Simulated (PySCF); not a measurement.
## Electronic absorption of C6H5N3

C₆H₅N₃.
SMILES: `CC1=C(C#N)C=NN=C1`

The calculation used TDDFT PBE0/def2-SVPD, vertical, gas phase, core orbitals frozen in the response in PySCF. Isolated species at its GFN2-xTB geometry, gas phase.

Q: Predict the UV-vis stick spectrum at this level.

A: 

```csv
state,E (eV),E (hartree),f,"main configurations (H = HOMO, L = LUMO)"
S1,3.06,0.1123,0.0017,H→L (99%)
S2,3.83,0.1407,0.0007,H→L+1 (100%)
S3,5.35,0.1966,0.031,"H-2→L (61%), H-1→L+1 (22%), H-1→L (13%)"
S4,5.38,0.1977,0.0005,H-3→L (99%)
S5,5.78,0.2123,0.167,"H-1→L (73%), H-2→L (14%)"
S6,6.18,0.2272,0.0053,H-3→L+1 (95%)
S7,6.41,0.2356,0.0012,H-4→L (93%)
S8,6.50,0.2388,0.032,"H→L+2 (61%), H-1→L+1 (21%), H→L+3 (10%)"
```

Triplets, Tamm–Dancoff:

| state | E (eV) | λ (nm) | main configurations (H = HOMO, L = LUMO) |
| --- | --- | --- | --- |
| T1 | 2.41 | 513.6 | H→L (92%) |
| T2 | 3.38 | 366.3 | H→L+1 (94%) |
| T3 | 3.88 | 319.2 | H-1→L (74%), H-2→L+1 (11%), H-2→L (9%) |

The lowest singlet comes at 406 nm (295 kJ/mol) in the visible; it is very weak; its leading configuration is HOMO→LUMO (99%). The strongest level in the table is S5 at 5.78 eV (215 nm, f = 0.167). Löwdin shares by element: HOMO nitrogen 78% or more, carbon 15% or more; LUMO nitrogen 32% or more, carbon 32% or more (atoms not listed hold the other 36%). The listed states span 3.44 eV, and the widest gap between neighbours is 1.52 eV (S2 to S3). Orbital energies (eV): HOMO-3 -9.57, HOMO-2 -9.04, HOMO-1 -8.94, HOMO -7.19, LUMO -2.56, LUMO+1 -1.66, LUMO+2 0.29. Weighted by f, the mean energy of these states is 5.80 eV. S1 lies in the visible range (380 to 750 nm), at 406 nm, f = 0.0017; light of that wavelength is violet, and its complementary colour is yellow-green; a Tamm–Dancoff triplet lies at 514 nm, without intensity as long as spin–orbit coupling is left out. Only the lowest 8 singlets were computed, as vertical energies without vibronic structure.

Time and hardware: the TDDFT PBE0/def2-SVPD run behind this (14 atoms in its input) took 64 s on one thread (processor not recorded).
